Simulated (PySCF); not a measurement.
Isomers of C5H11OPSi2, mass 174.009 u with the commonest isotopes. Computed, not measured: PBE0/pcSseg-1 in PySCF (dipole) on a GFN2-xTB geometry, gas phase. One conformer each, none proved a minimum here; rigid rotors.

**Question.** Order these by radius of gyration √(Σ m r²/M), smallest first.
A. `[CH3:1][SiH2:2][PH:3][SiH2:4][C:5]#[C:6][C:7]([CH3:8])=[O:9]` with C1–Si2–P3–Si4 166°, Si2–P3–Si4–C5 -149°
B. `[CH:1]#[C:2][C@@H:3]1[CH2:4][Si@@:5]([CH3:6])([PH2:7])[O:8][SiH2:9]1` with C4–Si5–P7–H 83° and 175°, C2–C3–C4–Si5 -85°, C3–C4–Si5–C6 87°, C4–Si5–O8–Si9 10°, Si5–O8–Si9–C3 8°
C. `[CH3:1][C:2](=[O:3])[C:4]#[C:5][Si@H:6]([PH2:7])[CH2:8][SiH3:9]` with C5–Si6–P7–H 76° and 168°, C5–Si6–C8–Si9 64°
D. `[CH:1]#[C:2][C@@H:3]([CH3:4])[Si@H:5]([CH:6]=[O:7])[SiH2:8][PH2:9]` with C2–C3–Si5–C6 173°, C3–Si5–C6–O7 -170°, C3–Si5–Si8–P9 154°, Si5–Si8–P9–H 49° and -44°

**Answer.** B (2.304 Å), D (2.636 Å), C (2.855 Å), A (3.269 Å).

**Question.** Order these by rotational constant C, largest first.
A. `[CH:1]#[C:2][C@@H:3]1[CH2:4][Si@@:5]([CH3:6])([PH2:7])[O:8][SiH2:9]1` with C4–Si5–P7–H 83° and 175°, C2–C3–C4–Si5 -85°, C3–C4–Si5–C6 87°, C4–Si5–O8–Si9 10°, Si5–O8–Si9–C3 8°
B. `[CH3:1][SiH2:2][PH:3][SiH2:4][C:5]#[C:6][C:7]([CH3:8])=[O:9]` with C1–Si2–P3–Si4 166°, Si2–P3–Si4–C5 -149°
C. `[CH:1]#[C:2][C@@H:3]([CH3:4])[Si@H:5]([CH:6]=[O:7])[SiH2:8][PH2:9]` with C2–C3–Si5–C6 173°, C3–Si5–C6–O7 -170°, C3–Si5–Si8–P9 154°, Si5–Si8–P9–H 49° and -44°
D. `[CH3:1][C:2](=[O:3])[C:4]#[C:5][Si@H:6]([PH2:7])[CH2:8][SiH3:9]` with C5–Si6–P7–H 76° and 168°, C5–Si6–C8–Si9 64°

**Answer.** A (614.4 MHz), C (425.5 MHz), D (383.1 MHz), B (282.8 MHz).

**Question.** Order these by rotational constant B, smallest first.
A. `[CH:1]#[C:2][C@@H:3]([CH3:4])[Si@H:5]([CH:6]=[O:7])[SiH2:8][PH2:9]` with C2–C3–Si5–C6 173°, C3–Si5–C6–O7 -170°, C3–Si5–Si8–P9 154°, Si5–Si8–P9–H 49° and -44°
B. `[CH3:1][SiH2:2][PH:3][SiH2:4][C:5]#[C:6][C:7]([CH3:8])=[O:9]` with C1–Si2–P3–Si4 166°, Si2–P3–Si4–C5 -149°
C. `[CH3:1][C:2](=[O:3])[C:4]#[C:5][Si@H:6]([PH2:7])[CH2:8][SiH3:9]` with C5–Si6–P7–H 76° and 168°, C5–Si6–C8–Si9 64°
D. `[CH:1]#[C:2][C@@H:3]1[CH2:4][Si@@:5]([CH3:6])([PH2:7])[O:8][SiH2:9]1` with C4–Si5–P7–H 83° and 175°, C2–C3–C4–Si5 -85°, C3–C4–Si5–C6 87°, C4–Si5–O8–Si9 10°, Si5–O8–Si9–C3 8°

**Answer.** B (292.4 MHz), C (457.6 MHz), A (573.5 MHz), D (706.7 MHz).

```
                         SMILES  point group  Ia (u·Å²)  Ib (u·Å²)  Ic (u·Å²)      κ  μa (D)  μb (D)  μc (D)
        C[SiH2]P[SiH2]C#CC(C)=O           C1     204.36    1728.28    1786.76  -0.99    2.26    0.65    1.55
 C#C[C@@H](C)[Si@H](C=O)[SiH2]P           C1     348.95     881.21    1187.78  -0.71    2.80    0.46    0.22
C#C[C@@H]1C[Si@@](C)(P)O[SiH2]1           C1     308.96     715.17     822.56  -0.82    0.97    0.09    0.18
      CC(=O)C#C[Si@H](P)C[SiH3]           C1     413.74    1104.34    1319.33  -0.82    1.29    2.38    2.69
```

Time and hardware: 4 timed runs behind this (PBE0/pcSseg-1 NMR shielding; inputs of 20 atoms) needed 75 s to 1.7 min of wall time each, on one thread of Arm Neoverse N1 or Arm Neoverse V1. The hosts were shared, so the times are rough.
